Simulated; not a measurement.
The astatine ion At2+, configuration [Hg] 6p3. All-electron calculation, Dirac Kohn-Sham, PBE, spin-unpolarised, spherical densities, point nucleus; open shells fill j = l - 1/2 first. Program: a radial shooting solver on a logarithmic mesh with Libxc functionals.

Radial electron density D(r) = 4 pi r^2 rho(r):

r (bohr),D(r) (e/bohr)
0.0006878,9.013
0.0009247,13.77
0.001253,20.96
0.001698,31.27
0.002283,45.00
0.003095,63.09
0.004194,84.26
0.005639,105.0
0.007642,121.3
0.01036,126.9
0.01392,120.9
0.01887,112.3
0.02558,118.5
0.03439,143.2
0.0466,161.2
0.06316,144.8
0.08492,128.4
0.1151,148.1
0.156,141.0
0.2097,95.13
0.2842,98.43
0.3821,97.85
0.5178,52.70
0.7018,31.46
0.9436,24.17
1.279,12.73
1.733,6.001
2.33,2.810
3.158,0.8212
4.28,0.1134
5.754,0.006125

D(r) has 4 maxima, at r = 0.0101, 0.0470, 0.131, 0.331 bohr, and minima at 0.0203, 0.0836, 0.236 bohr, inside which lie 2.05, 11.00, 30.11 electrons.

Cost: the run behind this took 0.2 s of wall time on one thread (processor not recorded).
